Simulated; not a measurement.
Question: Coulomb parameter of the 4d shell of the zirconium ion Zr2+ in the model configuration [Kr] 4d1 5s1, as a second difference U = [E(n + 1) + E(n - 1) - 2 E(n)] / (1)^2 with all orbitals relaxed. "Bare": the charge of the atom changes with n. "Screened": the 5s shell takes up the change at fixed total charge, which measures U(4d,4d) + U(5s,5s) - 2 U(4d,5s). All-electron calculation, scalar-relativistic Kohn-Sham, r2SCAN, spin-unpolarised, spherical densities, finite nucleus; meta-GGA in the generalised Kohn-Sham scheme; Fermi nuclear charge, rms radius 4.2694 fm. Program: a radial shooting solver on a logarithmic mesh with Libxc functionals. Estimate both.

Answer: U(bare) = 10.484 eV, U(screened by 5s) = 0.746 eV, against the Slater integral F0(4d,4d) = 12.866 eV with frozen orbitals.

Run times: 5 timed runs behind this needed 0.12 to 0.14 s of wall time each (median 0.13 s), on one thread of Arm Neoverse N1. The hosts were shared with other jobs, which can slow a run.
